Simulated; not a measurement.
Am26+, configuration [Xe] 4f14 5d1.

Calculated with a radial shooting solver on a logarithmic mesh with Libxc functionals: scalar-relativistic Kohn-Sham, LDA (Slater exchange, VWN5 correlation), spin-polarised, spherical densities, finite nucleus; open shells are filled with parallel spins first (spin-orbit coupling, left out, can overturn this in heavy ions); Fermi nuclear charge, rms radius 5.9048 fm.

Energy parts (hartree):
part                       energy
total                 -30086.5408
kinetic                35861.3519
electron-nucleus      -74861.3379
Hartree                 9371.6953
exchange-correlation    -458.2500

Orbitals (lengths in bohr, moments of r in powers of bohr; r(max) is where P^2 peaks):
\begin{tabular}{lrrrrr}
orbital & occ. & eigenvalue (hartree) & <r> & <1/r> & r(max) \\ \hline
1s up & 1 & -4630.143 & 0.01302 & 129.8 & 0.007670 \\
1s down & 1 & -4630.142 & 0.01302 & 129.8 & 0.007670 \\
2s up & 1 & -896.9621 & 0.05462 & 30.65 & 0.04599 \\
2s down & 1 & -896.9506 & 0.05462 & 30.65 & 0.04599 \\
2p up & 3 & -741.9232 & 0.05132 & 25.17 & 0.03963 \\
2p down & 3 & -741.9130 & 0.05132 & 25.17 & 0.03963 \\
3s up & 1 & -247.0566 & 0.1409 & 11.28 & 0.1303 \\
3s down & 1 & -247.0501 & 0.1409 & 11.28 & 0.1303 \\
3p up & 3 & -204.3090 & 0.1458 & 9.745 & 0.1338 \\
3p down & 3 & -204.3022 & 0.1458 & 9.745 & 0.1338 \\
3d up & 5 & -168.9397 & 0.1327 & 9.010 & 0.1094 \\
3d down & 5 & -168.9304 & 0.1327 & 9.010 & 0.1095 \\
4s up & 1 & -81.67572 & 0.3029 & 4.958 & 0.2890 \\
4s down & 1 & -81.66432 & 0.3029 & 4.958 & 0.2890 \\
4p up & 3 & -67.62649 & 0.3268 & 4.336 & 0.3100 \\
4p down & 3 & -67.61475 & 0.3268 & 4.336 & 0.3100 \\
4d up & 5 & -54.12529 & 0.3369 & 3.929 & 0.3120 \\
4d down & 5 & -54.11153 & 0.3369 & 3.930 & 0.3121 \\
4f up & 7 & -40.10280 & 0.3268 & 3.607 & 0.2676 \\
4f down & 7 & -40.08859 & 0.3266 & 3.608 & 0.2676 \\
5s up & 1 & -35.39422 & 0.5957 & 2.389 & 0.5819 \\
5s down & 1 & -35.33991 & 0.5953 & 2.392 & 0.5815 \\
5p up & 3 & -30.49446 & 0.6520 & 2.120 & 0.6377 \\
5p down & 3 & -30.43318 & 0.6516 & 2.121 & 0.6373 \\
5d up & 1 & -25.37626 & 0.7087 & 1.896 & 0.6906 \\
5d down & 0 & -25.31191 & 0.7085 & 1.897 & 0.6901 \\
\end{tabular}

The highest occupied level is 5d up at -690.52 eV. Spin moment in Bohr magnetons: 1. The spin density at the nucleus is -32.31 e/bohr^3 (1s -1.51, 2s -6.16, 3s 0.02, 4s 2.38, 5s -27.03). For comparison, the ionisation energy in NIST's Atomic Spectra Database is 711 eV (theoretical). In exact Kohn-Sham theory the highest level is minus the ionisation energy; the functional's error, spin-orbit coupling or QED terms that a run lacks, the filling of open shells and the uncertainty of a tabulated value can all part the two.

The run behind this took 0.24 s of wall time on one thread (processor not recorded).
